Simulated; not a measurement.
Reactions of `C[BH][GeH2][Cl]`.

Calculated with an electronic-structure code (gas phase, PBE0-D4/def2-TZVP geometries, no zero-point term in ΔE). CCSD(T)/CBS is the MP2 limit (def2-TZVPP, def2-QZVPP) plus CCSD(T) − MP2 in def2-TZVPP, frozen cores. This one scheme is used for every species. For Ge, Se outer-core shells are correlated without core-valence functions, which leaves a few kJ/mol of doubt a bond. Scalar relativity is left out up to krypton. Each species was taken in one conformer, which may not be the lowest.

Question: Order these by ΔE at CCSD(T)/CBS, lowest first. (Estimate.)
A. `C[BH][GeH2][Cl]` + `OC=[Se]` → `CBOC=[Se]` + `[Cl][GeH3]`
B. `C[BH][GeH2][Cl]` + `CN[SiH2]Cl` → `C[N]([SiH2]Cl)[GeH2][Cl]` + `BC`
C. `C[BH][GeH2][Cl]` + `CC(C)CCl` → `C[BH][GeH2][CH3]` + `CC(Cl)CCl`
D. `C[BH][GeH2][Cl]` + `O[SiH2]F` → `F[SiH2][O][GeH2][Cl]` + `BC`
E. `C[BH][GeH2][Cl]` + `S[SiH2]Cl` → `Cl[SiH2][S][GeH2][Cl]` + `BC`
F. `C[BH][GeH2][Cl]` + H₂ → `C[BH][GeH3]` + HCl
G. `C[BH][GeH2][Cl]` + `BS` → `BSBC` + `[Cl][GeH3]`
H. `C[BH][GeH2][Cl]` + SiH₄ → `[SiH3][BH][GeH2][Cl]` + CH₄

Answer: A (-1.29 eV), G (-0.71 eV), E (-0.55 eV), D (-0.46 eV), B (-0.21 eV), H (+0.21 eV), F (+0.61 eV), C (+1.12 eV).

Largest T1 diagnostic: 0.017, for `CBOC=[Se]`.

Wall times of runs on species here: PBE0-D4/def2-TZVP vibrational analysis (17 runs), 0.15 s to 6.1 min each. They ran on 2 to 4 threads of various AMD EPYC, Arm Neoverse and Intel Xeon processors (where recorded). Some shared hosts; development build.
